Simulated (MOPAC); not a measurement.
Input for MOPAC: PM7 on BH6N (SMILES B.N), a point of a bond scan (R = 1.631 Å).

```
PM7 1SCF PRECISE CHARGE=0 THREADS=1
BH6N

B      0.24110658 1     0.71646625 1     0.54143343 1
H      1.34732960 1     0.10906709 1     1.57472190 1
H      0.69017431 1     1.54276761 1    -0.21704457 1
H     -0.78508878 1     1.06009332 1     1.07861883 1
N     -0.18885986 1    -0.56121119 1    -0.42410721 1
H     -0.58238584 1    -1.31760815 1     0.12826495 1
H      0.61665346 1    -0.92530833 1    -0.92480236 1
H     -0.88339810 1    -0.28033829 1    -1.11028583 1
```

It printed:

```
*******************************************************************************
 **                                                                           **
 **                              MOPAC v23.2.5                                **
 **                                                                           **
 *******************************************************************************
 ** MOPAC's Digital Object Identifier: https://doi.org/10.5281/zenodo.6511958 **
 **                                                                           **
 ** Please cite the open-source release paper for use of this MOPAC version:  **
 ** J. E. Moussa and J. J. P. Stewart (2026)                                  **
 ** MOPAC: An open-source semiempirical molecular orbital program             **
 ** J. Open Source Softw., 11(119), 8025, https://doi.org/10.21105/joss.08025 **
 *******************************************************************************

                              PM7 CALCULATION RESULTS

 *******************************************************************************
 *  PM7        - The PM7 Hamiltonian to be used
 *
 *
 *
 *                 CHARGE ON SYSTEM = 0
 *
 *
 *
 *  PRECISE    - TIGHTER CRITERIA TO BE USED
 *  1SCF       - DO 1 SCF AND THEN STOP
 *  THREADS=1  - MULTI-THREADING NOT USED
 *  T=         - A TIME OF 172800.0 SECONDS REQUESTED
 *  DUMP=N     - RESTART FILE WRITTEN EVERY 7200.0 SECONDS REQUESTED
 *******************************************************************************
PM7 1SCF PRECISE CHARGE=0 THREADS=1
 BH6N

   ATOM   CHEMICAL          X               Y               Z
  NUMBER   SYMBOL      (ANGSTROMS)     (ANGSTROMS)     (ANGSTROMS)

     1       B          0.24110658  *   0.71646625  *   0.54143343  *
     2       H          1.34732960  *   0.10906709  *   1.57472190  *
     3       H          0.69017431  *   1.54276761  *  -0.21704457  *
     4       H         -0.78508878  *   1.06009332  *   1.07861883  *
     5       N         -0.18885986  *  -0.56121119  *  -0.42410721  *
     6       H         -0.58238584  *  -1.31760815  *   0.12826495  *
     7       H          0.61665346  *  -0.92530833  *  -0.92480236  *
     8       H         -0.88339810  *  -0.28033829  *  -1.11028583  *



          CARTESIAN COORDINATES

    NO.       ATOM           X           Y           Z

     1         B          0.2411      0.7165      0.5414
     2         H          1.3473      0.1091      1.5747
     3         H          0.6902      1.5428     -0.2170
     4         H         -0.7851      1.0601      1.0786
     5         N         -0.1889     -0.5612     -0.4241
     6         H         -0.5824     -1.3176      0.1283
     7         H          0.6167     -0.9253     -0.9248
     8         H         -0.8834     -0.2803     -1.1103

 General Reference for PM7:
 "Optimization of Parameters for Semiempirical Methods VI: More Modifications to the
 NDDO Approximations and Re-optimization of Parameters", J. J. P. Stewart, J. Mol. Mod., 1:32, 19 (2013)
 https://link.springer.com/article/10.1007/s00894-012-1667-x

           Empirical Formula: H6 N B  =     8 atoms



      MOLECULAR POINT GROUP   :   Cs


      RHF CALCULATION, NO. OF DOUBLY OCCUPIED LEVELS = 7


 -------------------------------------------------------------------------------
 PM7 1SCF PRECISE CHARGE=0 THREADS=1
 BH6N



     1SCF WAS SPECIFIED, SO BFGS WAS NOT USED
     SCF FIELD WAS ACHIEVED


                              PM7 CALCULATION
                                                       MOPAC v23.2.5 Linux




          FINAL HEAT OF FORMATION =         13.70725 KCAL/MOL =      57.35114 KJ/MOL


          COSMO AREA              =         80.81 SQUARE ANGSTROMS
          COSMO VOLUME            =         61.39 CUBIC ANGSTROMS

          IONIZATION POTENTIAL    =          9.550905 EV
          HOMO LUMO ENERGIES (EV) =         -9.551  1.546
          NO. OF FILLED LEVELS    =          7
          MOLECULAR WEIGHT        =         30.8641         POINT GROUP:  Cs

          MOLECULAR DIMENSIONS (Angstroms)

            Atom       Atom       Distance
            H     8    H     2     3.51241
            H     7    H     4     3.02960
            H     3    H     6     2.91862


          SCF CALCULATIONS        =          1





   ATOM   CHEMICAL          X               Y               Z
  NUMBER   SYMBOL      (ANGSTROMS)     (ANGSTROMS)     (ANGSTROMS)

     1       B          0.24110658  *   0.71646625  *   0.54143343  *
     2       H          1.34732960  *   0.10906709  *   1.57472190  *
     3       H          0.69017431  *   1.54276761  *  -0.21704457  *
     4       H         -0.78508878  *   1.06009332  *   1.07861883  *
     5       N         -0.18885986  *  -0.56121119  *  -0.42410721  *
     6       H         -0.58238584  *  -1.31760815  *   0.12826495  *
     7       H          0.61665346  *  -0.92530833  *  -0.92480236  *
     8       H         -0.88339810  *  -0.28033829  *  -1.11028583  *

                             CARTESIAN COORDINATES

   1    B        0.241106580     0.716466250     0.541433430
   2    H        1.347329600     0.109067090     1.574721900
   3    H        0.690174310     1.542767610    -0.217044570
   4    H       -0.785088780     1.060093320     1.078618830
   5    N       -0.188859860    -0.561211190    -0.424107210
   6    H       -0.582385840    -1.317608150     0.128264950
   7    H        0.616653460    -0.925308330    -0.924802360
   8    H       -0.883398100    -0.280338290    -1.110285830


           Empirical Formula: H6 N B  =     8 atoms



      MOLECULAR POINT GROUP   :   Cs


                  EIGENVALUES
 -38.07807 -18.33325 -18.29990 -15.88355 -12.16574 -10.69451  -9.55091   1.54645
   2.78810   3.45610   4.44895   4.79720   4.89679   8.64006


              NET ATOMIC CHARGES AND DIPOLE CONTRIBUTIONS

  ATOM NO.   TYPE          CHARGE      No. of ELECS.   s-Pop       p-Pop
    1          B          -0.554543        3.5545     0.63749     2.91705
    2          H           0.052534        0.9475     0.94747
    3          H           0.032125        0.9679     0.96787
    4          H           0.032125        0.9679     0.96787
    5          N          -0.323182        5.3232     1.49859     3.82460
    6          H           0.252344        0.7477     0.74766
    7          H           0.252344        0.7477     0.74766
    8          H           0.256252        0.7437     0.74375
 DIPOLE           X         Y         Z       TOTAL
 POINT-CHG.    -1.069    -3.672    -2.586     4.616
 HYBRID        -0.279    -0.910    -0.656     1.156
 SUM           -1.348    -4.581    -3.242     5.772


          ATOMIC ORBITAL ELECTRON POPULATIONS

     Atom    s        px        py        pz
    1  B   0.63749   1.14402   0.79361   0.97942
    2  H   0.94747
    3  H   0.96787
    4  H   0.96787
    5  N   1.49859   1.22230   1.32571   1.27659
    6  H   0.74766
    7  H   0.74766
    8  H   0.74375

 **********************
 *                    *
 * JOB ENDED NORMALLY *
 *                    *
 **********************




 == MOPAC DONE ==
```

The run finished.

Cost: around 0.03 core-seconds (rough).
